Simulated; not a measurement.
Reaction R1 → P1 + P2, each structure at its B3LYP-D3(BJ)/def2-TZVP stationary point, reached from a drawn start (curvature not checked).
R1, F5Ta (SMILES [F][Ta]([F])([F])([F])[F]) (charge 0, multiplicity 1):
```xyz
6

Ta    -0.00005    -0.00008     0.00001
F     -0.00017     0.00700     1.88662
F      0.00025    -0.00512    -1.88659
F      1.85764    -0.01472     0.00021
F     -0.91767     1.61530    -0.00529
F     -0.94010    -1.60238     0.00504
```
P1, F4Ta (SMILES [F][Ta]([F])([F])[F]) (charge 0, multiplicity 2):
```xyz
5

Ta    -0.00009    -0.00006     0.00049
F      1.24909     0.61666     1.25546
F      1.24895    -0.62473    -1.25062
F     -1.24372     0.64044    -1.24799
F     -1.25423    -0.63222     1.24276
```
P2: F atom, charge 0, multiplicity 2.

P less R. No zero-point or thermal terms; singlets are restricted closed shells; open shells are unrestricted; no spin–orbit coupling. The spin states of the d-block species are the ones drawn and need not be the lowest.

Frozen-core correlation throughout. CBS(a, b) extrapolates the correlation energy as X⁻³ and adds the Hartree–Fock energy of set b.

Codes used: the program. No computed number here is a measurement. Elements past Kr take the def2 small-core potentials, without spin–orbit coupling.

**Question.** What is the computed reaction energy (MP2/CBS(def2-TZVPP, def2-QZVPP) + ΔCCSD(T)/def2-TZVPP)?

**Answer.** 140.2 kcal/mol

**Question.** What reaction energy does B2PLYP/def2-TZVPP give?

**Answer.** 139.2 kcal/mol

**Question.** What reaction energy does CCSD/def2-SVP give?

**Answer.** 128.3 kcal/mol
